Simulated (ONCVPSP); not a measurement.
# Hg: ONCV pseudisation with PBE, fully relativistic reference atom.

| Property | Result |
| --- | --- |
| Element | mercury |
| Generator | ONCVPSP 4.0.1 |
| Type | optimised norm-conserving Vanderbilt (ONCV) |
| Functional | PBE |
| Relativity | fully relativistic |
| Frozen core | [Kr] 4d10 |
| Valence charge | 34 |
| Reference configuration | 4f14 5s2 5p6 5d10 6s2 |
| Partial waves | 5s+6s: rc 1.20 bohr, ncon 3, nbas 7, qcut 10.7 1/bohr, 3 projectors, debl 1.8 Ha; 5p: rc 1.70 bohr, ncon 3, nbas 6, qcut 6.3 1/bohr, 2 projectors, debl 0.7 Ha; 5d: rc 1.70 bohr, ncon 4, nbas 9, qcut 10.4 1/bohr, 2 projectors, debl 2.3 Ha; 4f: rc 0.65 bohr, ncon 4, nbas 9, qcut 23.8 1/bohr, 2 projectors, debl 2.6 Ha |
| Local potential | polynomial inside 0.50 bohr (lpopt 5, dvloc0 -1 Ha) |
| Core correction | Teter function, fcfact 3.75, rcfact 1.65 |

Open shells are filled in proportion to 2j + 1.

**Question.** Is a potential produced?

**Answer.** No. ONCVPSP 4.0.1 stopped with "ERROR pspot: first pseudo wave function has node, program will stop": the optimised pseudo-wave of the first projector has a node, so the radial equation cannot be inverted for a potential. It happened in the s channel.

Time and hardware: the ONCVPSP run behind this lasted 0.24 s of wall time on one thread (processor not recorded).
